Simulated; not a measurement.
Task: Coulomb parameter of the 3d shell of neutral vanadium in the model configuration [Ar] 3d2 4s2 4p1, as a second difference U = [E(n + 0.25) + E(n - 0.25) - 2 E(n)] / (0.25)^2 with all orbitals relaxed. "Bare": the charge of the atom changes with n. "Screened": the 4p shell takes up the change at fixed total charge, which measures U(3d,3d) + U(4p,4p) - 2 U(3d,4p). Method: scalar-relativistic Kohn-Sham, PBE, spin-unpolarised, spherical densities, finite nucleus; Fermi nuclear charge, rms radius 3.6002 fm; computed with a radial shooting solver on a logarithmic mesh with Libxc functionals. Estimate both.

Result: U(bare) = 11.827 eV, U(screened by 4p) = 4.835 eV, against the Slater integral F0(3d,3d) = 19.943 eV with frozen orbitals. The step up makes a negative ion, whose loosely bound charge lowers the bare value.

Time and hardware: 5 timed runs behind this took 0.17 to 0.18 s of wall time each (median 0.17 s), on one thread (processor not recorded).
